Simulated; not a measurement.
`CC(C)COC(=O)C(C)C` + H₂ → `CC(C)C=O` + `CC(C)CO`  (hydrogenolysis of a C–O bond)

Gas-phase electronic energies from the program, PBE0-D4/def2-TZVP geometries. CCSD(T)/CBS adds triple-zeta CCSD(T) − MP2 to the extrapolated MP2 energy (def2 sets, frozen cores). This one scheme is used for every species. Functionals use def2-TZVPP. B3LYP here is the variant with VWN-RPA as its local correlation; programs differ in this. Each species was taken in one conformer, which may not be the lowest.

CCSD(T)/CBS gives +5.6 kcal/mol.

Problem. Another level gave +4.8 kcal/mol. Which?
A. B2PLYP/def2-TZVPP
B. CCSD(T)/def2-TZVPP
C. PBE-D4/def2-TZVPP
D. B3LYP/def2-TZVPP

Solution. A. B2PLYP 4.8, PBE-D4 7.1, B3LYP 3.1, CCSD(T)/def2-TZVPP 6.0 kcal/mol.

Largest T1 diagnostic among the species: 0.012.

In def2-TZVPP, CCSD(T) changes the Hartree–Fock value by +4.2 kcal/mol (the triples alone add +1.6 kcal/mol) and MP2 changes it by +5.4 kcal/mol. The D4 term adds +3.5 kcal/mol with B3LYP and +2.2 kcal/mol with PBE0; it sums over pairs of atoms, weighted by their polarisabilities, and B3LYP, whose exchange is more repulsive, gets the larger term.

CCSD(T)/CBS has its own doubt, a few kJ/mol and more with outer-core shells, so smaller differences from it don't rank the levels.

Wall-clock times of runs on species here: CCSD(T)/def2-TZVPP single point (4 runs), 0.1 s to 6.7 min each. They ran on 2 to 4 threads of various AMD EPYC and Intel Xeon processors (where recorded), plus one NVIDIA H100 GPU for one of the runs. Some shared hosts and GPUs; development build.
